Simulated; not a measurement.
`ClB[CH2][SnH3]`, relaxed with RKS PBE0-D4/def2-TZVP in the Gaussian-basis code of the program from a PBE-D4/def2-SVP geometry. The force threshold is 0.005 eV/Å; the program also tests the step.

Total charge 0; spin multiplicity 1. Sn: def2 effective core potential.

Start:

```xyz
10

Cl    2.215    1.469   -0.761
B     1.463   -0.129   -0.566
C    -0.007   -0.359   -0.936
Sn   -1.064    0.179    0.941
H     2.162   -0.986   -0.063
H    -0.291   -1.415   -1.111
H    -0.451    0.319   -1.690
H    -1.168    1.897    1.030
H    -0.223   -0.447    2.311
H    -2.637   -0.529    0.845
```

| step | energy (eV) | largest force (eV/Å) | largest move (Å) |
| --- | --- | --- | --- |
| 1 | -20160.6275 | 0.506 | 0.000 |
| 2 | -20160.6563 | 0.200 | 0.046 |
| 3 | -20160.6602 | 0.261 | 0.043 |
| 4 | -20160.6631 | 0.097 | 0.027 |
| 5 | -20160.6636 | 0.068 | 0.006 |
| 6 | -20160.6637 | 0.038 | 0.003 |
| 7 | -20160.6638 | 0.007 | 0.003 |
| 8 | -20160.6638 | 0.007 | 0.012 |
| 9 | -20160.6638 | 0.008 | 0.009 |
| 10 | -20160.6638 | 0.008 | 0.006 |
| 11 | -20160.6639 | 0.009 | 0.012 |
| 12 | -20160.6640 | 0.016 | 0.023 |
| 13 | -20160.6640 | 0.021 | 0.050 |
| 14 | -20160.6641 | 0.015 | 0.006 |
| 15 | -20160.6641 | 0.010 | 0.007 |
| 16 | -20160.6641 | 0.002 | 0.004 |
| 17 | -20160.6641 | 0.005 | 0.019 |
| 18 | -20160.6642 | 0.007 | 0.018 |
| 19 | -20160.6642 | 0.005 | 0.002 |
| 20 | -20160.6642 | 0.003 | 0.001 |

End:

```xyz
10

Cl    2.167    1.489   -0.878
B     1.461   -0.097   -0.575
C     0.000   -0.373   -0.891
Sn   -1.064    0.168    0.938
H     2.179   -0.896   -0.052
H    -0.246   -1.427   -1.032
H    -0.458    0.252   -1.659
H    -1.060    1.863    1.097
H    -0.323   -0.560    2.290
H    -2.657   -0.418    0.763
```

Run time 63 s (4 threads of an Arm Neoverse V1 on a shared host); peak host memory 0.5 GiB.
